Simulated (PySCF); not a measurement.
## Partial charges of `CCc1ccpcp1`

Compound: C₆H₈P₂.
Geometry (GFN2-xTB, Å), atoms numbered from 1 in this order:
```xyz
16
C6H8P2 angstrom
C     -2.149   -0.759    0.495
C     -1.371   -0.387   -0.768
C      0.066   -0.088   -0.426
C      0.392    1.193   -0.018
C      1.627    1.666    0.380
P      3.123    0.799    0.497
C      2.668   -0.790   -0.006
P      1.158   -1.448   -0.524
H     -1.705   -1.637    0.960
H     -3.187   -0.978    0.253
H     -2.124    0.058    1.214
H     -1.834    0.486   -1.236
H     -1.419   -1.221   -1.473
H     -0.422    1.913   -0.016
H      1.686    2.712    0.660
H      3.483   -1.510   -0.004
```

Density: PBE0/pcSseg-1 (PySCF); schemes: Mulliken, IAO, Hirshfeld and ESP-fitted. Geometry: GFN2-xTB, one conformer, isolated molecule.

Question: What partial charge does each atom carry?

Answer: In e:

```csv
atom,environment,Mulliken,IAO,Hirshfeld,ESP-fitted
C1,methyl carbon,-0.259,-0.411,-0.116,-0.183
C2,benzylic-type carbon,-0.175,-0.252,-0.071,+0.046
C3,substituted aromatic carbon,-0.522,-0.195,-0.038,+0.301
C4,aromatic CH carbon,+0.028,-0.125,-0.039,-0.590
C5,aromatic CH carbon,-0.373,-0.374,-0.103,+0.220
P6,phosphorus bonded to 2 C,+0.470,+0.402,+0.098,-0.256
C7,aromatic CH carbon,-0.690,-0.627,-0.172,+0.103
P8,phosphorus bonded to 2 C,+0.495,+0.383,+0.105,-0.271
H9,methyl hydrogen,+0.119,+0.144,+0.036,+0.067
H10,methyl hydrogen,+0.121,+0.143,+0.044,+0.049
H11,methyl hydrogen,+0.115,+0.140,+0.038,+0.057
H12,methylene hydrogen,+0.128,+0.140,+0.043,+0.011
H13,methylene hydrogen,+0.129,+0.143,+0.038,+0.026
H14,aromatic hydrogen,+0.098,+0.145,+0.050,+0.223
H15,aromatic hydrogen,+0.138,+0.166,+0.047,+0.082
H16,aromatic hydrogen,+0.177,+0.177,+0.040,+0.114
```

Mean size of the charges over all atoms: Mulliken 0.252 e, IAO 0.248 e, ESP-fitted 0.162 e, Hirshfeld 0.067 e. Each set sums to the total charge, 0, to within 0.001 e. The ESP scheme fits charges at the nuclei, held to the total charge, to the electrostatic potential on points at 1.4 to 2.0 times the van der Waals radii. The Hirshfeld scheme divides the density at each point in proportion to the densities of the neutral, spherically averaged free atoms.

Lowest charge. The schemes don't all agree: Mulliken C7 (-0.690); IAO C7 (-0.627); Hirshfeld C7 (-0.172); ESP-fitted C4 (-0.590).

Highest charge. The schemes don't all agree: Mulliken P8 (+0.495); IAO P6 (+0.402); Hirshfeld P8 (+0.105); ESP-fitted C3 (+0.301).

Question: Sum the charges by element.

Answer: 
```csv
element,atoms,Mulliken,IAO,Hirshfeld,ESP-fitted
C,6,-1.991,-1.985,-0.539,-0.103
P,2,+0.965,+0.785,+0.202,-0.526
H,8,+1.026,+1.200,+0.337,+0.629
```

Question: How closely do the schemes follow one another over all atoms?

Answer: Correlation coefficient and root-mean-square difference: IAO with Hirshfeld 1.00, 0.209 e; Mulliken with IAO 0.94, 0.108 e; Mulliken with Hirshfeld 0.92, 0.246 e; Hirshfeld with ESP-fitted -0.14, 0.240 e; IAO with ESP-fitted -0.18, 0.389 e; Mulliken with ESP-fitted -0.42, 0.452 e.

The run behind these numbers computed NMR shieldings as well. Hardware: one thread, Arm Neoverse N1, no GPU, shared host. Cost: 50 s wall.
